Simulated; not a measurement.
Reactions of `[F][Ti]([F])([F])[F]`.

Program: an electronic-structure code. Geometries: PBE0-D4/def2-TZVP. ΔE: electronic, gas phase. CCSD(T)/CBS is the MP2 limit (def2-TZVPP, def2-QZVPP) plus CCSD(T) − MP2 in def2-TZVPP, frozen cores. This one scheme is used for every species. For Se, Ti outer-core shells are correlated without core-valence functions, which leaves a few kJ/mol of doubt a bond. Scalar relativity is left out up to krypton. Each species was taken in one conformer, which may not be the lowest.

Task: Order these by ΔE at CCSD(T)/CBS, lowest first. (Best estimate.)
A. `[F][Ti]([F])([F])[F]` + NH₃ → `[NH2][Ti]([F])([F])[F]` + H–F
B. `[F][Ti]([F])([F])[F]` + `CCO` → `CC[O][Ti]([F])([F])[F]` + H–F
C. `[F][Ti]([F])([F])[F]` + HCl → `[F][Ti]([F])([F])[Cl]` + H–F
D. `[F][Ti]([F])([F])[F]` + H₂Se → `[F][Ti]([F])([F])[SeH]` + H–F
E. `[F][Ti]([F])([F])[F]` + H₂S → `[F][Ti]([F])([F])[SH]` + H–F
F. `[F][Ti]([F])([F])[F]` + H₂O → `[OH][Ti]([F])([F])[F]` + H–F

Result: B (+6.6 kJ/mol), C (+15.2 kJ/mol), F (+34.5 kJ/mol), D (+62.2 kJ/mol), E (+70.7 kJ/mol), A (+85.5 kJ/mol).

Largest T1 diagnostic: 0.025, for `[F][Ti]([F])([F])[SH]`.

Wall times of runs on species here: PBE0-D4/def2-TZVP vibrational analysis (14 runs), 0.8 s to 2.6 min each. They ran on 2 to 4 threads of various AMD EPYC, Arm Neoverse and Intel Xeon processors (where recorded), plus one NVIDIA H100 GPU for one of the runs. Some shared hosts and GPUs; development build.
